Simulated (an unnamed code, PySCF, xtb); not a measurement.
Breaking the Cd1–H2 bond in CdFH (SMILES [F][CdH]) (multiplicity 1 held, fragments rigid). Energies count from the point at 1.635 Å.
Geometry at that point (charge 0, multiplicity 1):
```xyz
3

Cd     0.00000     0.00000    -0.27480
H      0.00000     0.00000    -1.90990
F      0.00000     0.00000     1.67782
```

```csv
level,energy at R = 5.232 Å (kJ/mol),cost
GFN2-xTB,363.8,-
R-HF/3-21G,571.9,-
U-HF/LANL2DZ,206.6,-
R-HF/def2-TZVPP,591.5,-
U-HF/def2-TZVPP,212.6,-
R-PBE/def2-TZVPP,421.2,×1
U-PBE/def2-TZVPP,308.6,-
R-r2SCAN/def2-TZVPP,459.6,×2
U-r2SCAN/def2-TZVPP,312.1,-
R-B3LYP/def2-TZVPP,460.3,×0.7
U-B3LYP/def2-TZVPP,312.5,-
R-wB97X-V/def2-TZVPP,588.7,×2
U-wB97X-V/def2-TZVPP,322.2,-
R-MP2/def2-TZVPP,457.7,-
U-MP2/def2-TZVPP,298.2,-
R-SCS-MP2/def2-TZVPP,417.1,-
U-SCS-MP2/def2-TZVPP,307.0,-
R-CCSD/def2-TZVPP,358.6,-
U-CCSD/def2-TZVPP,304.7,-
R-CCSD(T)/def2-TZVPP,256.3,×5
U-CCSD(T)/def2-TZVPP,308.7,-
"CASSCF(2,2)/def2-TZVPP",256.8,-
"SC-NEVPT2 on CASSCF(2,2)/def2-TZVPP",295.7,-
"FIC-NEVPT4(SD) on CASSCF(2,2)/def2-TZVPP",305.4,-
"FIC-MRCISD on CASSCF(2,2)/def2-TZVPP",296.8,-
"FIC-MRCISD+Q on CASSCF(2,2)/def2-TZVPP",307.4,-
```

The rows run from 206.6 (U-HF/LANL2DZ) to 591.5 kJ/mol (R-HF/def2-TZVPP). In def2-TZVPP the value moves U-HF 212.6, U-MP2 298.2, U-CCSD 304.7, U-CCSD(T) 308.7, a shift of 96.0 from U-HF to U-CCSD(T). The 4 U-functionals in def2-TZVPP without D3 or D4 span 13.5, from U-PBE to U-wB97X-V. At this distance restricted coupled cluster has broken down: R-CCSD ends too high (358.6) and R-CCSD(T) falls too low (256.3), against 308.7 from U-CCSD(T) and 307.4 from FIC-MRCISD+Q, which is a failure of the method on a closed-shell reference and not the bond's true energy.

Restricted levels (R-, RO-) in cc, def2 and unpolarised 6-31G sets keep to the state of the molecule at rest. U- levels take the lowest unrestricted solution at each point, which mixes spins at long bonds. Active spaces are followed from a long bond inwards. Levels need not reach the same state.

Cores are frozen in the correlated methods. Rows in 3-21G, LANL2DZ carry no dispersion term and start afresh at each structure; the Pople sets are all-electron and without relativity. LANL2DZ brings its own core potentials from Na on.

Doubts at one or more of the structures used: a restricted determinant that unrestricted orbitals would lower (R-HF/3-21G, R-HF/def2-TZVPP, R-PBE/def2-TZVPP, R-r2SCAN/def2-TZVPP, R-B3LYP/def2-TZVPP, R-wB97X-V/def2-TZVPP, R-MP2/def2-TZVPP, R-SCS-MP2/def2-TZVPP, R-CCSD/def2-TZVPP, R-CCSD(T)/def2-TZVPP); a spin-contaminated determinant (U-HF/LANL2DZ, U-HF/def2-TZVPP, U-PBE/def2-TZVPP, U-r2SCAN/def2-TZVPP, U-B3LYP/def2-TZVPP, U-wB97X-V/def2-TZVPP, U-MP2/def2-TZVPP, U-SCS-MP2/def2-TZVPP, U-CCSD/def2-TZVPP, U-CCSD(T)/def2-TZVPP); other coupled-cluster roots lie near (R-CCSD/def2-TZVPP, R-CCSD(T)/def2-TZVPP); T1 above 0.05 (R-CCSD/def2-TZVPP, R-CCSD(T)/def2-TZVPP).

Codes used: unnamed code; PySCF for 3-21G rows, LANL2DZ rows; xtb for the GFN methods.  In def2 rows elements past Kr take small-core potentials, without spin–orbit coupling. The GFN methods have no spin term and hold the electronic entropy of 300 K.

Costs are rough ratios of core time to R-PBE/def2-TZVPP (about 4 s over the structures, on one shared machine); a dash marks a level with no comparable run of its own.
